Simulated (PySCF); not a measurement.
# Ac(amd)3: from a saddle point downhill

PySCF 2.14.0, RKS BP86, Ac Stuttgart RSC 1997 with ECP60, N def2-SVP, C def2-SVP, H def2-SVP; non-relativistic Hamiltonian with scalar-relativistic core potentials where named; density fitting; no spin-orbit coupling. Relaxed within the symmetry of its start, the geometry (D3h) is

```xyz
19

Ac    0.0000    0.0000    0.0000
N     2.3513    0.0000    1.1534
N     2.3513    0.0000   -1.1534
C     3.0262    0.0000    0.0000
H     4.1460    0.0000    0.0000
H     2.9560    0.0000    1.9798
H     2.9560    0.0000   -1.9798
N    -1.1756    2.0363    1.1534
N    -1.1756    2.0363   -1.1534
C    -1.5131    2.6207    0.0000
H    -2.0730    3.5905    0.0000
H    -1.4780    2.5599    1.9798
H    -1.4780    2.5599   -1.9798
N    -1.1757   -2.0363    1.1534
N    -1.1757   -2.0363   -1.1534
C    -1.5131   -2.6207    0.0000
H    -2.0730   -3.5905    0.0000
H    -1.4780   -2.5599    1.9798
H    -1.4780   -2.5599   -1.9798
```

and its lowest harmonic modes are -49, 25, 25, 44, 46, 46 cm⁻¹ (negative: unstable). It was moved along the lowest mode and relaxed again, within the group D3 that the move left.

Problem. Where does it end, and how much lower?

Solution. In D3, 0.009 eV lower, after 11 steps:
```xyz
19

Ac    0.0000    0.0000    0.0000
N     2.3497    0.2333    1.1299
N     2.3497   -0.2333   -1.1299
C     3.0244    0.0000    0.0000
H     4.1443    0.0000    0.0000
H     2.9561    0.4012    1.9379
H     2.9560   -0.4013   -1.9379
N    -1.3769    1.9183    1.1299
N    -0.9728    2.1516   -1.1299
C    -1.5122    2.6192    0.0000
H    -2.0721    3.5890    0.0000
H    -1.8255    2.3594    1.9379
H    -1.1305    2.7607   -1.9379
N    -0.9729   -2.1516    1.1299
N    -1.3769   -1.9183   -1.1299
C    -1.5122   -2.6192    0.0000
H    -2.0722   -3.5890    0.0000
H    -1.1305   -2.7606    1.9379
H    -1.8256   -2.3594   -1.9379
```

Problem. How do the contacts change?

Solution. 
| contact | saddle (Å) | end (Å) |
| --- | --- | --- |
| Ac1–N2 (amd) | 2.619 | 2.618 |
| Ac1–N8 (amd) | 2.619 | 2.618 |
| Ac1–N14 (amd) | 2.619 | 2.618 |
| Ac1–N9 (amd) | 2.619 | 2.618 |
| Ac1–N15 (amd) | 2.619 | 2.618 |


No frequency check is given for the end.

State: singlet.

Time and hardware: 3 timed runs behind this (inputs of 19 atoms) took 4.1 to 11 min of wall time each, on 4 threads of Intel Xeon at 2.8 GHz (Skylake/Cascade Lake). The hosts were shared, so the times are rough.
